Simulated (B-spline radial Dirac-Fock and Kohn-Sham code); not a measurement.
Electron momentum distribution of Pa: Compton profiles

System: the free protactinium atom, [Rn] 5f1 6d2 7s2 (not the ground configuration).

Input of the calculation (task.json; shells as n, l, electrons):

```json
{"items": [{
  "Z": 91,
  "q": 0,
  "cfg": [[1, 0, 2], [2, 0, 2], [2, 1, 6], [3, 0, 2], [3, 1, 6], [3, 2, 10], [4, 0, 2], [4, 1, 6], [4, 2, 10], [4, 3, 14], [5, 0, 2], [5, 1, 6], [5, 2, 10], [5, 3, 1], [6, 0, 2], [6, 1, 6], [6, 2, 2], [7, 0, 2]],
  "A": 231,
  "rrms": 5.6995,
  "do": ["scatter"],
  "s": [0.0, 0.05, 0.1, 0.15, 0.2, 0.25, 0.3, 0.35, 0.4, 0.45, 0.5, 0.6, 0.7, 0.8, 0.9, 1.0, 1.1, 1.2, 1.4, 1.6, 1.8, 2.0, 2.5, 3.0, 3.5, 4.0, 5.0, 6.0],
  "pz": [0, 0.1, 0.14, 0.2, 0.28, 0.4, 0.57, 0.81, 1.1, 1.6, 2.3, 3.2, 4.6, 6.5, 9.2, 13.0, 18.0, 26.0, 37.0, 53.0, 74.0],
  "hv_scatter": [1000, 2000, 5000, 10000, 50000, 100000, 500000, 1000000]
}]}
```

Launch: `python xray_run.py task.json out`

Model: the impulse approximation on configuration-average Dirac-Fock orbitals. Program: a radial finite-basis atomic code. pz is in atomic units of momentum; subshell profiles are per electron, for a selection of subshells; open shells are spread over both j values by their weights.

```
  pz  J total   J 2p3/2   J 4f7/2   J 5s1/2   J 7s1/2
 0.2    12.72    0.0154    0.0489     0.241      1.03
0.28    11.79    0.0154    0.0489     0.238     0.619
 0.4    10.77    0.0154    0.0489     0.232     0.235
0.57    9.869    0.0154    0.0489     0.220    0.0846
0.81    8.711    0.0154    0.0489     0.197    0.0750
 1.1    7.318    0.0154    0.0489     0.165    0.0446
 1.6    5.809    0.0154    0.0489     0.109   0.00866
 2.3    4.777    0.0154    0.0489    0.0522   0.00536
 3.2    3.641    0.0154    0.0486    0.0271   0.00236
 4.6    2.575    0.0154    0.0468    0.0244  0.000578
 6.5    1.930    0.0153    0.0400    0.0108  0.000378
 9.2    1.226    0.0151    0.0256   0.00317  7.33e-05
  13   0.6818    0.0145    0.0104   0.00231  5.33e-05
  18   0.3737    0.0129   0.00274  0.000479  1.11e-05
  26   0.1703   0.00926  0.000328  0.000281  5.91e-06
  37  0.07159   0.00478  2.41e-05  8.87e-05  1.90e-06
  53  0.02699   0.00154  1.05e-06  1.08e-05    < 1e-6
  74  0.01064  0.000354    < 1e-6  8.70e-06    < 1e-6
```

Question: What is the peak value J(0), and which subshell contributes most to it?

Answer: J(0) = 14.37. The 7s1/2 subshell gives the largest part, 25 %.

Mean momentum ⟨p⟩ by subshell (a.u.): 1s1/2 109, 2s1/2 38.8, 2p1/2 50.3, 2p3/2 40.8, 3s1/2 19.2, 3p1/2 22.9, 3p3/2 20.0, 3d3/2 24.1, 3d5/2 23.2, 4s1/2 10.3, 4p1/2 11.6, 4p3/2 10.4, 4d3/2 11.6, 4d5/2 11.3, 4f5/2 12.3, 4f7/2 12.1, 5s1/2 5.05, 5p1/2 5.43, 5p3/2 4.89, 5d3/2 4.93, 5d5/2 4.77, 5f5/2 3.54, 5f7/2 3.47, 6s1/2 2.17, 6p1/2 2.20, 6p3/2 1.90, 6d3/2 1.37, 6d5/2 1.30, 7s1/2 0.621.
